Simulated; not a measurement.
Consider the ligand exchange at a Zr–N bond: `C[O][Zr]([Cl])([Cl])[NH]C(C)(C)C` + CH₃NH₂ → `C[NH][Zr]([Cl])([Cl])[O]C` + `CC(C)(C)N`.

Gas-phase electronic energies from the program, PBE0-D4/def2-TZVP geometries. CCSD(T)/CBS adds triple-zeta CCSD(T) − MP2 to the extrapolated MP2 energy (def2 sets, frozen cores). DFT in def2-TZVPP. HSE06 is defined as in plane-wave codes. Elements past krypton have def2 core potentials. For Zr outer-core shells are correlated without core-valence functions, which leaves a few kJ/mol of doubt a bond. One conformer a species, not always the lowest.

```
       level  ΔE (kJ/mol)
   r2SCAN-D4          2.0
  r2SCANh-D4          2.2
    HSE06-D4          2.8
HF/CBS(def2)         -7.2
```

Task: What does CCSD(T)/CBS give? (An estimate is asked.)

Result: The calculation gave: +5.2 kJ/mol. The listed levels differ from it by -3.2, -3.0, -2.4, -12.4 kJ/mol.

Largest T1 diagnostic among the species: 0.016.

The D4 term adds +10.3 kJ/mol with B3LYP and +6.6 kJ/mol with PBE0; it sums over pairs of atoms, weighted by their polarisabilities, and B3LYP, whose exchange is more repulsive, gets the larger term. At CCSD(T), def2-SVP lies +3.9 kJ/mol from the extrapolated value and def2-TZVPP +2.0 kJ/mol.

B3LYP here is the variant with VWN-RPA as its local correlation; programs differ in this.

CCSD(T)/CBS has its own doubt, a few kJ/mol and more with outer-core shells, so smaller differences from it don't rank the levels.

Wall times of runs on species here (7 to 23 atoms): CCSD(T)/def2-SVP single point (4 runs), 0.6 to 10 s each on 2 to 4 threads, plus one NVIDIA H100 GPU for 2 of the runs; PBE0-D4/def2-TZVP vibrational analysis (3 runs), 25 s to 5.1 min each on 2 to 4 threads, plus one NVIDIA H100 GPU for one of the runs. The processor was AMD EPYC 7R13 (where recorded). Some hosts and some GPUs were shared, and the program was a development build.
